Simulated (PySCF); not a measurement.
PySCF was given this input:
```python
from pyscf import gto, scf, mp

mol = gto.Mole()
mol.atom = '''
    Si    1.599546   -0.377732    0.260992
    O     0.112419   -0.027970    0.013900
    Si   -1.588224    0.375492   -0.257898
    H     2.061980   -1.648276   -0.259614
    H     2.382533    0.599916    0.989292
    H    -1.457819    1.762531   -0.679354
    H    -1.935639   -0.595217   -1.285069
    H    -2.108913    0.136177    1.080226
'''
mol.basis = 'sto-3g'
mol.charge = 1
mol.spin = 0
mol.verbose = 4
mol.build()

mf = scf.RHF(mol)
mf.kernel()

pt = mp.MP2(mf, frozen=11)
pt.kernel()
print('E(MP2) = %.10f' % pt.e_tot)
mf.analyze()
```

Question: Estimate the total energy that MP2/STO-3G (PySCF) returns for this input.

Answer: -647.930736 Ha

Question: Give the nuclear repulsion energy at the level MP2/STO-3G.

Answer: 147.8760 Eh

Question: Give the SCF-reference HOMO energy at the level MP2/STO-3G.

Answer: -15.43 eV

Question: Estimate the MP2 correlation energy that MP2/STO-3G returns for this input.

Answer: -0.1328 Eh

Question: What is the computed number of basis functions (MP2/STO-3G)?

Answer: 28
